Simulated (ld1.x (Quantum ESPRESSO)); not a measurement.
## Building the ultrasoft potential for Zr (PBE, scalar-relativistic).

* Element: zirconium (Zr)
* Generator: ld1.x (Quantum ESPRESSO) 7.5
* Type: ultrasoft
* Functional: PBE
* Relativity: scalar-relativistic
* Frozen core: [Ar] 3d10
* Valence charge: 12
* Reference configuration: 4s2 4p6 4d2 5s1.5 5p0 (charge +0.5)
* Partial waves: 4s (bound): rcut 1.55, rcutus 1.70 bohr; 5s (bound): rcut 1.55, rcutus 1.70 bohr; 4p (bound): rcut 2.40, rcutus 2.60 bohr; 5p (bound, empty): rcut 2.40, rcutus 2.60 bohr; 4d (bound): rcut 1.85, rcutus 2.10 bohr; 4d channel at -0.2 Ry: rcut 1.85, rcutus 2.10 bohr
* Local potential: all-electron potential smoothed inside 2.00 bohr (lloc = -1)
* Core correction: none
* Augmentation charge: built from norm-conserving waves at rcut, not smoothed further

All-electron outer shells of the reference configuration (PBE, scalar-relativistic, ld1.x):

```tsv
shell	level (eV)	outermost node (bohr)	outermost maximum (bohr)
3d	-177.89	–	0.35
4s	-57.69	0.55	1.08
4p	-35.65	0.56	1.17
5s	-7.11	1.46	3.08
4d	-6.66	0.58	1.59
5p	-3.77	1.69	3.90
```

(1) Is the overlap operator S = 1 + Σ q|β⟩⟨β| positive definite (Bessel basis up to 400 Ry)?

Answers

(1) No: its lowest eigenvalue is -1.173, in the p channel, so the generalised eigenproblem breaks down once the basis is large enough.

Test run stopped at test 1 of 7 (negative rho).

A Bessel basis up to 400 Ry misses an occupied level by 0.56 Ry, so cutoffs and ghosts were not judged. Its overlap operator is not positive definite in a basis up to 400 Ry (lowest eigenvalue p -1.17), so the file is unfit for use: the generalised eigenproblem breaks down once the basis is large enough, and its test numbers describe a broken file. The potential misses its own reference levels by up to 1.4 eV, so it is not fit for use.

Time and hardware: the run behind this took 1.4 s on one thread (processor not recorded).
